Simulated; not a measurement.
Geometry optimisation, RKS BLYP/def2-SVP.

input.yaml

```yaml
crystal:
  periodic: [false, false, false]
  atoms:
    - { symbol: "N", position_ang: [-1.1703, -1.0865, 1.5104] }
    - { symbol: P, position_ang: [-2.0723, 0.5368, 1.5248] }
    - { symbol: Te, position_ang: [-1.87, 0.9209, -0.9399] }
    - { symbol: B, position_ang: [0.4469, 0.8901, -0.8045] }
    - { symbol: O, position_ang: [1.1061, 2.0818, -0.454] }
    - { symbol: Si, position_ang: [1.3378, -0.7402, -1.1995] }
    - { symbol: H, position_ang: [-0.25166, -0.87419, 1.90551] }
    - { symbol: H, position_ang: [-1.09019, -1.29343, 0.51726] }
    - { symbol: H, position_ang: [-0.8746, 1.3116, 1.9207] }
    - { symbol: H, position_ang: [1.2776, 2.5476, -1.2745] }
    - { symbol: H, position_ang: [0.9149, -1.816, -0.2466] }
    - { symbol: H, position_ang: [2.8012, -0.5088, -1.0412] }
    - { symbol: H, position_ang: [0.9913, -1.1456, -2.5922] }
basis:
  gaussian: { orbitals: def2-SVP }
hamiltonian:
  xc: blyp
relax:
  f_tol: 0.015
  max_steps: 40
output:
  orbitals: {}
```

Run as:

```bash
$ dft run input.yaml --threads 2 --pin off --max-ram 3072MiB --backend cpu --events-out ev --progress --plain --runs-dir out
```

Question: Where does it end, and by what steps?

Answer: The run ended unconverged. After 39 steps the energy has fallen by 1.765 eV; O5 moved furthest, 1.56 Å.

```tsv
step	energy less start (eV)	largest force component (eV/Å)	accepted
0	0.0000	2.754	yes
2	-0.6822	1.586	yes
4	-1.0718	1.960	yes
6	-1.4535	1.315	yes
8	-1.6022	0.711	yes
10	-1.6207	0.603	no
12	-1.6625	0.079	yes
14	-1.6709	0.302	yes
16	-1.6860	0.276	yes
18	-1.6987	0.177	yes
20	-1.7143	0.402	yes
22	-1.7345	0.316	yes
24	-1.7439	0.369	yes
26	-1.7236	0.268	no
28	-1.7632	0.032	yes
30	-1.7640	0.034	yes
32	-1.7644	0.032	yes
34	-1.7646	0.023	yes
36	-1.7649	0.024	yes
38	-1.7651	0.028	yes
39	-1.7647	0.060	no
```

```xyz
13
Properties=species:S:1:pos:R:3
N -1.558 -1.419 1.293
P -1.630 0.199 1.863
Te -1.292 1.967 -0.107
B 0.618 1.370 -1.075
O 1.189 2.196 -2.003
Si 1.544 -0.429 -0.788
H -0.715 -1.773 0.825
H -2.413 -1.778 0.856
H -0.250 0.261 2.263
H 0.720 3.043 -2.147
H 1.363 -0.961 0.612
H 3.024 -0.384 -1.060
H 0.947 -1.468 -1.706
```

Run time: 3 min on 2 threads of Arm Neoverse V1, with other jobs on the host, peak memory 0.23 GiB.
